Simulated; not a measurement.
`C[C](C)([GaH2])CO` + `CC(C)C` → `CC(C)(C)CO` + `C[CH](C)[GaH2]`  (formal exchange of groups at a C–C bond)

Calculated with an electronic-structure code (gas phase, PBE0-D4/def2-TZVP geometries, no zero-point term in ΔE). CCSD(T)/CBS is the MP2 limit (def2-TZVPP, def2-QZVPP) plus CCSD(T) − MP2 in def2-TZVPP, frozen cores. DFT in def2-TZVPP. For Ga outer-core shells are correlated without core-valence functions, which leaves a few kJ/mol of doubt a bond. Scalar relativity is left out up to krypton. Each species was taken in one conformer, which may not be the lowest. Close contacts that the SMILES don't draw, and that count in the energies: O···Ga 2.22 Å in `C[C](C)([GaH2])CO`.

```csv
level,ΔE (kJ/mol),difference from CCSD(T)/CBS
revPBE-D4,27.1,-2.1
CAM-B3LYP-D4,28.3,-0.9
ωB97M-V,28.9,-0.3
PBE-QIDH,30.5,1.3
LC-ωPBE,28.0,-1.2
RPA@PBE/def2-TZVPP,31.9,2.7
HF/def2-SVP,28.7,-0.5
MP2/def2-SVP,35.8,6.6
SCS-MP2/def2-TZVPP,31.3,2.1
SCS-MP2/def2-QZVPP,29.3,0.1
CCSD(T)/CBS,29.2,0
```

Largest T1 diagnostic among the species: 0.011.

Leaving LDA and LC-ωPBE aside and taking each functional with its dispersion term where it has one, the values, not all of them listed here, spread over 4.3 kJ/mol, from revPBE-D4 to r2SCAN-D4. LDA lies +6.5 kJ/mol from PBE without D4. At CCSD(T), def2-SVP lies +6.3 kJ/mol from the extrapolated value and def2-TZVPP +2.6 kJ/mol.

CCSD(T)/CBS has its own doubt, a few kJ/mol and more with outer-core shells, so smaller differences from it don't rank the levels.

Wall-clock times of runs on species here (13 to 18 atoms): revPBE-D4/def2-TZVPP single point (4 runs), 1.2 to 11 s each on 2 to 4 threads, plus one NVIDIA H100 GPU for 2 of the runs; PBE0-D4/def2-TZVP vibrational analysis (2 runs), 83 s to 2.5 min each on 4 threads. They ran on various AMD EPYC, Arm Neoverse and Intel Xeon processors. The hosts and some GPUs were shared, and the program was a development build.
